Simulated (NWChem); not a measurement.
```tsv
	SMILES	formula	geometry optimised at
A	[SiH3]I	SiH3I	PBE0/def2-SVP
B	IB(I)I	BI3	PBE0/def2-SVP
C	[I][Bi]([I])[I]	BiI3	PBE0/def2-SVP
D	[ZrH3][I]	ZrH3I	PBE0/def2-SVP
```

Rank by static isotropic polarisability, lowest first, as NWChem gives it at PBE0/def2-SVPD; def2 core potentials past Kr.

A (64.6 bohr³), D (86.2 bohr³), B (121.8 bohr³), C (167.2 bohr³)
